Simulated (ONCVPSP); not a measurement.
Pseudopotential generation for Eu (Z = 63): ONCV, PBEsol, scalar-relativistic.

europium (Eu), optimised norm-conserving Vanderbilt (ONCV), made with ONCVPSP 4.0.1 (PBEsol, scalar-relativistic). Core [Kr] 4d10 4f7, reference 5s2 5p6 5d0.5 6s1.5. Waves: 5s+6s: rc 2.25 bohr, ncon 4, nbas 7, qcut 4.7 1/bohr, 2 projectors; 5p: rc 1.75 bohr, ncon 4, nbas 9, qcut 4.9 1/bohr, 2 projectors, debl 1.2 Ha; 5d: rc 4.00 bohr, ncon 4, nbas 9, qcut 4 1/bohr, 2 projectors, debl 0.8 Ha. Local part: polynomial inside 1.60 bohr (lpopt 3, dvloc0 0 Ha). Core correction: Teter function fitted to the true core (icmod 2), fcfact 0.7.

All-electron outer shells of the reference configuration (PBEsol, scalar-relativistic, ld1.x):

```json
{"shell": "5s", "level (eV)": "-44.10", "outermost node (bohr)": "0.67", "outermost maximum (bohr)": "1.23"}
{"shell": "5p", "level (eV)": "-23.23", "outermost node (bohr)": "0.72", "outermost maximum (bohr)": "1.41"}
{"shell": "6s", "level (eV)": "-3.45", "outermost node (bohr)": "1.67", "outermost maximum (bohr)": "3.65"}
{"shell": "4f", "level (eV)": "-2.20", "outermost node (bohr)": "–", "outermost maximum (bohr)": "0.60"}
{"shell": "5d", "level (eV)": "-1.27", "outermost node (bohr)": "0.82", "outermost maximum (bohr)": "2.19"}
```

Problem. Is a potential produced?

Solution. No. ONCVPSP 4.0.1 stopped with "sratom123: lschfb convergence ERROR n,l,iter= 4 3 4": the all-electron bound-state solver failed for one shell.

The ONCVPSP run behind this lasted 0.05 s of wall time on one thread (processor not recorded).
